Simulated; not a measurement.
Reactions of BCl₂H₃OSi, SMILES `[SiH3]OB(Cl)Cl`.

Program: an electronic-structure code. Geometries: PBE0-D4/def2-TZVP. ΔE: electronic, gas phase. CBS: MP2 limit from def2 TZ/QZ plus the TZ coupled-cluster correction, frozen cores. This one scheme is used for every species. DFT in def2-TZVPP. For Ga, Se outer-core shells are correlated without core-valence functions, which leaves a few kJ/mol of doubt a bond. Scalar relativity is left out up to krypton. Each species was taken in one conformer, which may not be the lowest.

```
                                                                    reaction  CCSD(T)/CBS(def2) (kJ/mol)
`[SiH3]OB(Cl)Cl` + `C=C[SiH2][SiH3]` → `C=C[SiH]([SiH3])[SiH3]` + `OB(Cl)Cl`                          81
`[SiH3]OB(Cl)Cl` + `[NH2][GaH][SiH3]` → `[SiH3][NH][GaH][SiH3]` + `OB(Cl)Cl`                           ?
                      `[SiH3]OB(Cl)Cl` + `C[SeH]` → `C[Se]B(Cl)Cl` + silanol                          57
                               `[SiH3]OB(Cl)Cl` + H₂S → `SB(Cl)Cl` + silanol                          64
```

Fill in the missing values. (Estimate.)

Computed: `[SiH3]OB(Cl)Cl` + `[NH2][GaH][SiH3]` → `[SiH3][NH][GaH][SiH3]` + `OB(Cl)Cl`: +33.9 kJ/mol.

Largest T1 diagnostic: 0.015, for `[NH2][GaH][SiH3]`.

Wall-clock times of runs on species here: PBE0-D4/def2-TZVP vibrational analysis (9 runs), 2.9 s to 2.1 min each. They ran on 2 to 4 threads of various AMD EPYC and Arm Neoverse processors (where recorded). Some shared hosts; development build.
